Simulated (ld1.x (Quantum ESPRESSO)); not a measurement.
**Building the ultrasoft potential for cadmium (Cd) (PBE, scalar-relativistic).**

- Element: Cd
- Generator: ld1.x (Quantum ESPRESSO) 7.5
- Type: ultrasoft
- Functional: PBE
- Relativity: scalar-relativistic
- Frozen core: [Ar] 3d10
- Valence charge: 20
- Reference configuration: 4s2 4p6 4d10 5s2 5p0
- Partial waves: 4s (bound): rcut 1.15, rcutus 1.30 bohr; 5s (bound): rcut 1.15, rcutus 1.30 bohr; 4p (bound): rcut 1.95, rcutus 2.05 bohr; 5p (bound, empty): rcut 1.95, rcutus 2.05 bohr; 4d (bound): rcut 1.10, rcutus 1.55 bohr; 4d channel at -0.25 Ry: rcut 1.10, rcutus 1.55 bohr
- Local potential: all-electron potential smoothed inside 1.75 bohr (lloc = -1)
- Core correction: none
- Augmentation charge: PSQ, inside the norm-conserving radii

Does this generation succeed?

No. ld1.x (Quantum ESPRESSO) 7.5 stopped with "chargeps: negative rho": the spherical valence density built from the smooth waves and the augmentation charge turned negative at some radius.

The calculation behind this lasted 0.12 s of wall time on one thread (processor not recorded).
